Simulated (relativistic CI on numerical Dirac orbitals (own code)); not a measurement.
Slater and spin-orbit integrals, Ds⁴⁰⁺

Method of calculation: Dirac-Coulomb-Breit CI, orbitals from a KLI potential per configuration, model QED, unscaled Slater integrals (own radial code, finite nucleus).

Slater integrals F^k, G^k are unscaled and averaged over j, outside the closed core [Kr] 4d10 4f14; ζ comes from projecting the Hamiltonian with its Breit term on Σ l·s of the shell.

- 5s2.5p6.5d2: F^2(5d,5d) = 193900, F^4(5d,5d) = 134570, ζ(5d) = 118900 cm⁻¹; <r>(5d) = 0.5318, <r^2>(5d) = 0.3185 (bohr units).
- 5s2.5p6.5d.5f: ζ(5d) = 119090, F^2(5d,5f) = 187120, F^4(5d,5f) = 128560, G^1(5d,5f) = 229470, G^3(5d,5f) = 148930, G^5(5d,5f) = 109680, ζ(5f) = 22305 cm⁻¹; <r>(5d) = 0.5319, <r^2>(5d) = 0.3186, <r>(5f) = 0.5536, <r^2>(5f) = 0.3477 (bohr units).
- 5s2.5p5.5d3: ζ(5p) = 1.2075e+06, F^2(5d,5d) = 193980, F^4(5d,5d) = 134620, F^2(5p,5d) = 199220, G^1(5p,5d) = 243920, G^3(5p,5d) = 156410, ζ(5d) = 119290 cm⁻¹; <r>(5p) = 0.4915, <r^2>(5p) = 0.2714, <r>(5d) = 0.5316, <r^2>(5d) = 0.3182 (bohr units).

Question: Give the Racah parameters of the d shell in 5s2.5p6.5d2.

Answer: B = F²/49 − 5F⁴/441 = 2432 cm⁻¹ and C = 35F⁴/441 = 10680 cm⁻¹.

Averages of the first 10 configurations, taken without configuration mixing, which lowers the lowest level and can move excited configurations by several eV; other configurations of the list can lie among them:

```json
{"Configuration": "5s2.5p6.5d2", "Parity": "even", "States": "45", "Average energy above the lowest level (eV)": "48.5"}
{"Configuration": "5s2.5p6.5d.5f", "Parity": "odd", "States": "140", "Average energy above the lowest level (eV)": "275.0"}
{"Configuration": "5s2.5p5.5d3", "Parity": "odd", "States": "720", "Average energy above the lowest level (eV)": "310.3"}
{"Configuration": "5s2.5p6.5d.5g", "Parity": "even", "States": "180", "Average energy above the lowest level (eV)": "479.3"}
{"Configuration": "5s2.5p6.5d.6s", "Parity": "even", "States": "20", "Average energy above the lowest level (eV)": "341.3"}
{"Configuration": "5s2.5p5.5d2.5f", "Parity": "even", "States": "3780", "Average energy above the lowest level (eV)": "534.9"}
{"Configuration": "5s.5p6.5d3", "Parity": "even", "States": "240", "Average energy above the lowest level (eV)": "576.8"}
{"Configuration": "5s2.5p6.5f.6s", "Parity": "odd", "States": "28", "Average energy above the lowest level (eV)": "569.0"}
{"Configuration": "5s2.5p6.5d.6p", "Parity": "odd", "States": "60", "Average energy above the lowest level (eV)": "461.4"}
{"Configuration": "5s2.5p5.5d2.5g", "Parity": "odd", "States": "4860", "Average energy above the lowest level (eV)": "739.4"}
```

Timing: the run behind this took 2.7 s of wall time on one thread of Arm Neoverse N1. The host was shared with other jobs.
